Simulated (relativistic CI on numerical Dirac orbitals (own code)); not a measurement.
Computed by Dirac-Coulomb-Breit CI, KLI orbitals optimised for each configuration, model QED, unscaled Slater integrals (own radial code, finite nucleus).

The strongest absorption lines from the ground level of an ion, among the configurations computed and to levels below about 15100 eV (vacuum wavelength in nm, gf): 0.08258 (0.018), 0.08429 (0.031), 0.09347 (0.033), 0.09741 (0.072), 0.12377 (0.071), 0.13867 (0.28), 0.42201 (1.1), 4.1713 (0.048).

Which ion is it?
A. Mt XCVII
B. Md XCI
C. Mt CI
D. Mt XCIX

D. Mt XCIX has 11 electrons and the ground level 3s ²S1/2; the strongest line goes to 3p ²P°3/2. The pattern of lines fixes the number of electrons, and along that sequence the line energies rise steadily with the charge (about as its square where n changes within one kind of shell, about linearly where n is kept but much faster in heavy ions where fine structure, which grows about as Z⁴, sets the gap, and irregularly where shells cross), which fixes Z. Configurations outside the model, such as inner-shell arrays, can give stronger lines. At this charge energies of transitions that change n are usually good to better than 1 %, and those within a shell (Δn = 0) to a few per cent.

Time and hardware: the calculation behind this took 0.73 s (wall time) on one thread (processor not recorded).
